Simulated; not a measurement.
Species: germyl acetate, C$_{2}$H$_{6}$GeO$_{2}$, charge 0, multiplicity 1. SMILES: C([O][GeH3])(C)=O

Atoms: C1, C2, O3, O4, Ge5, H6, H7, H8, H9, H10, H11. Bonds: C1-C2, C1-H6, C1-H7, C1-H8, C2-O3, C2-O4, O4-Ge5, Ge5-H9, Ge5-H10, Ge5-H11.

Optimised bond lengths (Å) and angles (degrees) at several levels: HF/def2-TZVP with the program; SVWN5/def2-TZVP with the program; PBE/def2-TZVP with the program; PBE0/def2-TZVP with the program; wB97X-V/def2-TZVP with the program.

```csv
coordinate,HF/def2-TZVP,SVWN5/def2-TZVP,PBE/def2-TZVP,PBE0/def2-TZVP,wB97X-V/def2-TZVP
C1-C2,1.502,1.484,1.508,1.498,1.504
C1-H6,1.083,1.101,1.099,1.092,1.093
C1-H7,1.079,1.096,1.094,1.087,1.089
C2-O3,1.188,1.216,1.223,1.209,1.211
C2-O4,1.314,1.326,1.345,1.329,1.334
O4-Ge5,1.804,1.837,1.864,1.834,1.832
Ge5-H9,1.526,1.532,1.540,1.529,1.526
Ge5-H11,1.530,1.538,1.544,1.534,1.531
C2-C1-H6,109.4,109.8,109.8,109.6,109.4
C2-C1-H7,110.0,110.1,110.0,110.0,109.8
H6-C1-H7,110.3,110.2,110.1,110.2,110.3
H6-C1-H8,107.6,106.7,107.0,107.2,107.5
C1-C2-O3,124.4,125.0,124.8,124.7,124.9
```
